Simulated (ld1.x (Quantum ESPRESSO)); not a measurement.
# Plane-wave convergence, TM semilocal potential for Ti (Z = 22)

ld1.x (Quantum ESPRESSO) 7.5 input, shortened:

```
&input
   title='Ti', zed=22., rel=1, dft='PBE', iswitch=3,
   config='[Ar] 3d3 4s1 4p0'
 /
 &inputp
   pseudotype=1, tm=.true., lloc=2,
   nlcc=.true., rcore=1.38
 /
3
3S  1  0   2.00   0.00  1.35  1.35  0.0
3P  2  1   6.00   0.00  1.20  1.20  0.0
3D  3  2   3.00   0.00  1.55  1.55  0.0
 &test
   configts(1)='3s2 3p6 3d3 4s1 4p0'
 /
```

Occupied shells without a wave of their own: 4s. They enter only through the test configuration that unscreens the potential, and ld1.x also counts them in the model core charge.

The pseudo-atom Hamiltonian at the reference potential is diagonalised in spherical Bessel functions j_l(qr) that vanish at 20 bohr, with q² up to the cutoff. All-electron valence levels (Ry): 3s -4.3601, 4s -0.2741, 3p -2.6242, 4p -0.0821, 3d -0.1408.

**Question.** How do the lowest levels (Ry) of each channel move with the cutoff, and are there ghosts?

**Answer.**

```tsv
cutoff (Ry)	s #1	s #2	s #3	p #1	p #2	p #3	d #1	d #2	Σ f·Δε (mRy)
8	-4.1761	-0.2655	0.0019	-1.5034	-0.0428	0.0613	0.0344	0.1076	7640.5
12	-4.2195	-0.2798	-0.0003	-2.0185	-0.0596	0.0527	0.0334	0.1045	4446.0
18	-4.2383	-0.2811	-0.0005	-2.4215	-0.0737	0.0469	0.0314	0.0988	1983.2
25	-4.2869	-0.2824	-0.0007	-2.5814	-0.0802	0.0446	0.0280	0.0903	915.3
35	-4.3428	-0.2856	-0.0011	-2.6197	-0.0822	0.0439	0.0053	0.0639	502.0
45	-4.3540	-0.2870	-0.0013	-2.6211	-0.0823	0.0439	-0.0553	0.0498	288.2
55	-4.3545	-0.2872	-0.0014	-2.6216	-0.0823	0.0439	-0.1101	0.0461	119.3
70	-4.3570	-0.2872	-0.0014	-2.6233	-0.0823	0.0439	-0.1362	0.0451	26.1
90	-4.3596	-0.2874	-0.0014	-2.6242	-0.0824	0.0439	-0.1406	0.0449	2.3
110	-4.3599	-0.2874	-0.0014	-2.6242	-0.0824	0.0438	-0.1407	0.0449	1.0
140	-4.3600	-0.2874	-0.0014	-2.6242	-0.0824	0.0438	-0.1407	0.0449	0.4
400	-4.3601	-0.2874	-0.0014	-2.6243	-0.0824	0.0438	-0.1408	0.0449	0.0
```

Result: no extra level below or beside the all-electron valence levels (s, p, d tested); the semilocal form is local in each channel, so this says nothing of the separable form that plane-wave codes build from it; 10 mRy is reached at 80 Ry and 1 mRy at 110 Ry.

ld1.x takes every shell without a wave as core, so the model core holds the 4s electrons as well and exchange and correlation see them twice. This cancels in the reference configuration, but the file is broken for other ones, and its errors say nothing about a proper core correction. Its largest configuration-test error is -1035 meV.

The run behind this took 1.5 s (wall time) on one thread (processor not recorded).
